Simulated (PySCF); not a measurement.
## Quadrupole couplings in SMILES [O+]#[C-]->[Pt](<-[C-]#[O+])(<-[C-]#[O+])<-[C-]#[S+], C4O3PtS

Geometry:
```json
{"atom": "Pt1", "x (Å)": "0.004", "y (Å)": "-0.009", "z (Å)": "0.004"}
{"atom": "C2", "x (Å)": "-0.007", "y (Å)": "-0.005", "z (Å)": "1.931"}
{"atom": "S3", "x (Å)": "-0.002", "y (Å)": "-0.007", "z (Å)": "3.475"}
{"atom": "C4", "x (Å)": "1.863", "y (Å)": "-0.013", "z (Å)": "-0.694"}
{"atom": "O5", "x (Å)": "2.947", "y (Å)": "-0.009", "z (Å)": "-1.041"}
{"atom": "C6", "x (Å)": "-0.894", "y (Å)": "1.597", "z (Å)": "-0.749"}
{"atom": "O7", "x (Å)": "-1.407", "y (Å)": "2.537", "z (Å)": "-1.136"}
{"atom": "C8", "x (Å)": "-0.920", "y (Å)": "-1.612", "z (Å)": "-0.725"}
{"atom": "O9", "x (Å)": "-1.452", "y (Å)": "-2.549", "z (Å)": "-1.090"}
```

[PySCF integrals, density fitting: field gradients with picture change; PBE0/pcSseg-1 (x2c-TZVPall-2c with s functions decontracted on Pt, pcSseg-1 with s functions decontracted on S), spin–orbit X2C-1e with SNSO screening, isolated molecule, Gaussian nuclear model, PBE0-D3(BJ)/def2-SVP geometry]

Quadrupole moments (barn): 33S -0.0678, 17O -0.02558.

Q: Give Vzz, the asymmetry η and eQq/h.

A: 
| nucleus | atoms | Vzz (au) | η | eQq/h (MHz) |
| --- | --- | --- | --- | --- |
| 33S | S3 | 0.194 | 0.05 | -3.09 |
| 17O | O5/O7/O9 | -0.314 | 0.16 | 1.89 |

Q: What do the heavy atoms' gradients become without picture change?

A: 
```tsv
atoms	with picture change	without
Pt1	-1.856	-2.302
```

Vzz in au. Without picture change the untransformed operator acts on decoupled orbitals, whose amplitude near the nucleus is too large.

Time and hardware: the PySCF run behind this (9 atoms in its input) needed 6.7 min of wall time on one thread of Intel Xeon 6975P-C, with a peak memory of 2 GiB. The host was shared with other jobs.
